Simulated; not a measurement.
The numbers below are computed, except where a source is named.
Es+, 98 electrons, occupied as [Rn] 5f10 6d1 7s1 (not the ground configuration).

Code: a radial shooting solver on a logarithmic mesh with Libxc functionals. Model: Dirac Kohn-Sham, PBE, spin-unpolarised, spherical densities, point nucleus; open shells fill j = l - 1/2 first.

Energy parts (hartree):
total: -34006.7137
kinetic: 43769.8594
electron-nucleus: -89730.3518
Hartree: 12503.9719
exchange-correlation: -550.1932

Orbitals (lengths in bohr, moments of r in powers of bohr; <r^-3> diverges for s and p1/2; r(90%) holds 90 % of the orbital's charge):
orbital  occ.  eigenvalue (hartree)  <r^-3>  r(90%)       <r^4>      <r^2>  small-component weight
1s1/2       2             -5107.536       -  0.0227   1.303e-07  0.0002104                1.52e-01
2s1/2       2             -981.7258       -  0.0800  0.00001700   0.003063                3.64e-02
2p1/2       2             -948.2503       -  0.0688   9.513e-06   0.002076                3.65e-02
2p3/2       4             -744.0099   46280  0.0838  0.00002060   0.003234                2.98e-02
3s1/2       2             -253.7329       -   0.194   0.0006044    0.01990                1.26e-02
3p1/2       2             -238.6275       -   0.187   0.0005064    0.01775                1.26e-02
3p3/2       4             -190.6572   11860   0.214   0.0008869    0.02380                1.06e-02
3d3/2       4             -167.6783    2126   0.191   0.0005503    0.01768                1.05e-02
3d5/2       6             -158.4083    1562   0.198   0.0006423    0.01927                1.00e-02
4s1/2       2             -67.59999       -   0.406     0.01183    0.09092                4.71e-03
4p1/2       2             -60.67126       -   0.407     0.01184    0.08994                4.60e-03
4p3/2       4             -47.70816    3260   0.461     0.01947     0.1158                3.84e-03
4d3/2       4             -36.98355   557.4   0.463     0.01957     0.1130                3.63e-03
4d5/2       6             -34.67394   397.3   0.479     0.02231     0.1209                3.45e-03
4f5/2       6             -20.54426   102.5   0.473     0.02106     0.1101                3.11e-03
4f7/2       8             -19.90695   94.93   0.480     0.02241     0.1137                3.04e-03
5s1/2       2             -15.76797       -   0.815      0.1949     0.3735                1.62e-03
5p1/2       2             -12.93967       -   0.847      0.2265     0.3994                1.52e-03
5p3/2       4              -9.61276   831.8   0.962      0.3771     0.5147                1.23e-03
5d3/2       4              -5.52496   121.7    1.08      0.5851     0.6246                1.02e-03
5d5/2       6              -5.03137   85.08    1.12      0.6792     0.6720                9.56e-04
6s1/2       2              -2.50208       -    1.80       4.662      1.798                3.98e-04
6p1/2       2              -1.65822       -    2.04       7.525      2.242                3.19e-04
6p3/2       4              -1.12961   122.3    2.44       15.42      3.179                2.23e-04
5f5/2       6              -0.59103   11.70    1.75       4.697      1.469                5.11e-04
5f7/2       4              -0.52209   10.47    1.82       5.620      1.582                4.84e-04
7s1/2       1              -0.37631       -    4.95       257.2      13.09                5.12e-05
6d3/2       1              -0.29378   7.152    4.21       136.0      8.571                8.23e-05
6d5/2       0              -0.26637   4.547    4.52       178.2      9.815                7.08e-05

The highest occupied level is 6d3/2 at -7.994 eV. The density falls to 0.001 e/bohr^3 at r = 4.53 bohr.

Run time: the calculation behind this took 0.33 s (wall time) on one thread (processor not recorded).
